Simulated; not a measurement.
Consider the ligand exchange at a Ga–F bond: `O=[CH][GaH][F]` + NH₃ → `[NH2][GaH][CH]=O` + H–F.

Computed with an electronic-structure code on PBE0-D4/def2-TZVP structures; ΔE is electronic, products minus reactants. CCSD(T)/CBS adds triple-zeta CCSD(T) − MP2 to the extrapolated MP2 energy (def2 sets, frozen cores). This one scheme is used for every species. DFT in def2-TZVPP. For Ga outer-core shells are correlated without core-valence functions, which leaves a few kJ/mol of doubt a bond. Scalar relativity is left out up to krypton. One conformer a species, not always the lowest.

`O=[CH][GaH][F]`:

Cartesian coordinates in Å:
```
O 0.377 -0.513 1.935
C -0.068 -0.720 0.837
Ga 0.115 0.676 -0.626
F -0.612 0.155 -2.144
H -0.585 -1.683 0.619
H 0.773 2.085 -0.620
```

NH₃:

```xyz
4

N     0.275   -0.004   -0.059
H     0.102   -0.151    0.927
H    -0.151    0.881   -0.308
H    -0.227   -0.726   -0.560
```

`[NH2][GaH][CH]=O`:

Z-matrix (Å, degrees):
```
N
Ga 1 1.805
H 1 1.007 2 121.4
H 1 1.005 2 125.9 3 179.7
C 2 2.031 1 110.0 3 0.2
H 2 1.561 1 121.0 3 -180.0
O 5 1.206 2 119.0 1 -0.2
H 5 1.118 2 122.4 1 179.8
```

H–F:

Cartesian coordinates in Å:
```
F 0.234 0.339 -0.205
H -0.234 -0.339 0.205
```

**Question.** Is it downhill or uphill in electronic energy at CCSD(T)/CBS, and by how much? (Estimate.)

**Answer.** The program gave: Uphill: ΔE = +35.2 kJ/mol.

**Question.** What do these levels give: LDA (SPW92), r2SCAN-D4, B97M-V, ωB97X-V, ωB97M-V, PBE, BHLYP, CCSD/def2-SVP, CCSD(T)/def2-SVP, CCSD/def2-TZVPP, HF/def2-QZVPP, HF/CBS(def2)? (An estimate is asked.)

**Answer.** Computed: LDA (SPW92) 33.3, r2SCAN-D4 48.9, B97M-V 57.2, ωB97X-V 50.1, ωB97M-V 48.2, PBE 49.6, BHLYP 54.9, CCSD/def2-SVP 52.3, CCSD(T)/def2-SVP 50.2, CCSD/def2-TZVPP 43.1, HF/def2-QZVPP 63.2, HF/CBS(def2) 63.4 kJ/mol.

Largest T1 diagnostic among the species: 0.016.

The D4 term adds −5.8 kJ/mol with B3LYP and −3.1 kJ/mol with PBE0; it sums over pairs of atoms, weighted by their polarisabilities, and B3LYP, whose exchange is more repulsive, gets the larger term. Leaving LDA and LC-ωPBE aside and taking each functional with its dispersion term where it has one, the values, not all of them listed here, spread over 14.6 kJ/mol, from PBE-QIDH to B97M-V. LDA lies −16.3 kJ/mol from PBE without D4. From BLYP to BHLYP (50 % exact exchange), in def2-TZVPP and without D4, ΔE moves by −4.5 kJ/mol.

B3LYP here is the variant with VWN-RPA as its local correlation; programs differ in this.

Wall times of runs on species here (2 to 8 atoms): PBE0-D4/def2-TZVPP single point (4 runs), 0.15 to 3 s each; r2SCAN-D4/def2-TZVPP single point (4 runs), 0.5 to 5.5 s each; B97M-V/def2-TZVPP single point (4 runs), 0.45 to 11 s each; CCSD(T)/def2-QZVPP single point (2 runs), 0.75 to 10 s each; MP2/def2-QZVPP single point (2 runs), 18 s each; PBE0-D4/def2-TZVP vibrational analysis (4 runs), 1.2 to 93 s each. They ran on 2 threads of various AMD EPYC, Arm Neoverse and Intel Xeon processors (where recorded). Some hosts were shared, so the times are rough. The program was a development build.
